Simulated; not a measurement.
Ideal-gas functions of `[OH][Ge]([F])([Cl])[Cl]` at 800 K and 1 bar, from a frequency run at PBE0-D4/def2-TZVP.

Molar mass 179.52 g/mol, point group C1 (symmetry number 1), electronic degeneracy 1, moments of inertia 194.194, 290.108, 340.193 u Å². Harmonic wavenumbers (cm⁻¹, unscaled): 94, 145, 188, 198, 234, 251, 435, 478, 729, 769, 937, 3875.

Use S(trans) = R[1.5 ln M + 2.5 ln T − 1.1517]; rotational temperatures θ = 24.2544 K / I; S(rot) = R[ln(√π/σ · √(T³/θAθBθC)) + 1.5]; for each mode x = 1.438777 ν̃/T, S = R[x/(eˣ − 1) − ln(1 − e⁻ˣ)] and H = RT x/(eˣ − 1); 1 cm⁻¹ = 0.0119627 kJ/mol; R = 8.31446 J/(mol·K).

**Question.** By hand: the entropy, in J/(mol·K).

**Answer.** Translation 194.1. Rotation: θ = 0.1249, 0.0836, 0.0713 K, giving 130.5. Vibration, mode by mode: 23.10, 19.51, 17.37, 16.94, 15.57, 15.00, 10.56, 9.82, 6.63, 6.25, 4.89, 0.06, in all 145.7. Electronic 0.0. Sum 470.3 J/(mol·K).

**Question.** By hand: H − E and G − E in kJ/mol, counted from the electronic energy.

**Answer.** Zero-point energy ½ × 8333 × 0.0119627 = 49.8; thermal vibration 51.1; translation, rotation and pV give 4 RT = 26.6. H − E = 127.5 kJ/mol, and G − E = 127.5 − 800 × 470.3/1000 = -248.7 kJ/mol.

Vibration gives 31 % of the entropy, 42.6 J/(mol·K) of it from the modes under 150 cm⁻¹: soft modes count most, and the harmonic formula is weakest for them. The sum counts one conformer and one mirror image; others add a mixing term.

Wall-clock times of runs on this molecule (6 atoms): PBE0-D4/def2-TZVP relaxation, 12 s; PBE0-D4/def2-TZVP vibrational analysis, 42 s. They ran on 4 threads of AMD EPYC 9R45. The hosts were shared, and the program was a development build.
